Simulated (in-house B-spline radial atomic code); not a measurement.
Ionisation energies along the 95-electron series, configuration [Rn] 5f9, as differences of self-consistent energies. NIST's values go from ground level to ground level; the uncertainty of those that are theory runs from under 0.1 % in few-electron ions to several per cent in heavy many-electron ones. Computed with a radial B-spline atomic code at the basis-set limit: non-relativistic Hartree-Fock, average of the configuration, point nuclei.

For ions that NIST doesn't list, the configuration is carried over from the isoelectronic series.

This level leaves out relativity, spin-orbit splitting included, which matters for heavy ions.

```json
{"ion": "Rf9+", "configuration after": "[Rn] 5f8", "ionisation energy (eV)": "188.2", "IE/(q+1)² (eV)": "1.8821", "tabulated value (eV)": "169", "tabulated kind": "tabulated theory", "computed minus tabulated (eV)": "19.2"}
{"ion": "Db10+", "configuration after": "[Rn] 5f8", "ionisation energy (eV)": "216.8", "IE/(q+1)² (eV)": "1.7921", "tabulated value (eV)": "196", "tabulated kind": "tabulated theory", "computed minus tabulated (eV)": "20.8"}
{"ion": "Sg11+", "configuration after": "[Rn] 5f8", "ionisation energy (eV)": "246.8", "IE/(q+1)² (eV)": "1.714", "tabulated value (eV)": "224", "tabulated kind": "tabulated theory", "computed minus tabulated (eV)": "22.8"}
{"ion": "Bh12+", "configuration after": "[Rn] 5f8", "ionisation energy (eV)": "278.1", "IE/(q+1)² (eV)": "1.6455", "tabulated value (eV)": "255", "tabulated kind": "tabulated theory", "computed minus tabulated (eV)": "23.1"}
{"ion": "Hs13+", "configuration after": "[Rn] 5f8", "ionisation energy (eV)": "310.7", "IE/(q+1)² (eV)": "1.585", "tabulated value (eV)": "285", "tabulated kind": "tabulated theory", "computed minus tabulated (eV)": "25.7"}
{"ion": "Mt14+", "configuration after": "[Rn] 5f8", "ionisation energy (eV)": "344.5", "IE/(q+1)² (eV)": "1.531", "tabulated value (eV)": "318", "tabulated kind": "tabulated theory", "computed minus tabulated (eV)": "26.5"}
{"ion": "Ds15+", "configuration after": "[Rn] 5f8", "ionisation energy (eV)": "379.6", "IE/(q+1)² (eV)": "1.4827", "tabulated value (eV)": "352", "tabulated kind": "tabulated theory", "computed minus tabulated (eV)": "27.6"}
{"ion": "Rg16+", "configuration after": "[Rn] 5f8", "ionisation energy (eV)": "415.9", "IE/(q+1)² (eV)": "1.4391", "tabulated value (eV)": "-", "tabulated kind": "-", "computed minus tabulated (eV)": "-"}
{"ion": "Cn17+", "configuration after": "[Rn] 5f8", "ionisation energy (eV)": "453.5", "IE/(q+1)² (eV)": "1.3996", "tabulated value (eV)": "-", "tabulated kind": "-", "computed minus tabulated (eV)": "-"}
{"ion": "Fl19+", "configuration after": "[Rn] 5f8", "ionisation energy (eV)": "532.2", "IE/(q+1)² (eV)": "1.3306", "tabulated value (eV)": "-", "tabulated kind": "-", "computed minus tabulated (eV)": "-"}
{"ion": "Mc20+", "configuration after": "[Rn] 5f8", "ionisation energy (eV)": "573.4", "IE/(q+1)² (eV)": "1.3003", "tabulated value (eV)": "-", "tabulated kind": "-", "computed minus tabulated (eV)": "-"}
{"ion": "Lv21+", "configuration after": "[Rn] 5f8", "ionisation energy (eV)": "615.8", "IE/(q+1)² (eV)": "1.2723", "tabulated value (eV)": "-", "tabulated kind": "-", "computed minus tabulated (eV)": "-"}
{"ion": "Ts22+", "configuration after": "[Rn] 5f8", "ionisation energy (eV)": "659.4", "IE/(q+1)² (eV)": "1.2465", "tabulated value (eV)": "-", "tabulated kind": "-", "computed minus tabulated (eV)": "-"}
{"ion": "Og23+", "configuration after": "[Rn] 5f8", "ionisation energy (eV)": "704.1", "IE/(q+1)² (eV)": "1.2225", "tabulated value (eV)": "-", "tabulated kind": "-", "computed minus tabulated (eV)": "-"}
```

Time and hardware: 28 timed runs behind this took 0.08 to 0.22 s of wall time each (median 0.14 s), on one thread (processor not recorded).
